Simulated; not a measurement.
Input file:

```yaml
crystal:
  lattice:
    - [4.58, 0.0, 0.0]
    - [2.29, 3.966396, 0.0]
    - [0.0, 0.0, 14.58843]
  atoms:
    - { symbol: Be, position: [0.0, 0.0, 0.0685475] }
    - { symbol: Be, position: [0.5, 0.0, 0.0685475] }
    - { symbol: Be, position: [0.0, 0.5, 0.0685475] }
    - { symbol: Be, position: [0.5, 0.5, 0.0685475] }
    - { symbol: Be, position: [-0.1666667, 0.3333333, 0.1915364] }
    - { symbol: Be, position: [0.3333333, 0.3333333, 0.1915364] }
    - { symbol: Be, position: [-0.1666667, 0.8333333, 0.1915364] }
    - { symbol: Be, position: [0.3333333, 0.8333333, 0.1915364] }
    - { symbol: Be, position: [0.0, 0.0, 0.3145253] }
    - { symbol: Be, position: [0.5, 0.0, 0.3145253] }
    - { symbol: Be, position: [0.0, 0.5, 0.3145253] }
    - { symbol: Be, position: [0.5, 0.5, 0.3145253] }
    - { symbol: Au, position: [0.6987378, 0.6359357, 0.4557331] }
basis:
  ecutwfc: 420.0
kpoints:
  mp_grid: { grid: [4, 4, 1] }
hamiltonian:
  xc: pbe
  dispersion: d3bj
scf:
  occupations: { method: gaussian, width: 0.1 }
  lower_state_search: "off"
relax:
  f_tol: 0.03
  max_steps: 60
  adjacent_minimum: "off"
  constraints: [{ sites: [0, 1, 2, 3] }]
output:
  write_density: true
  write_potential: true
  elf: true
  volumetric_format: npy
```

Launched with:

```bash
$ dft run input.yaml --threads 1 --pin off --max-ram 3072MiB --backend cpu --events-out ev --progress --plain --runs-dir out
```

Hardware: 1 thread of Arm Neoverse V2 (shared host).

Task: Roughly how long does this run take, and how much memory?

Result: 37 s, with a peak of 0.43 GiB, for 5 ionic steps.
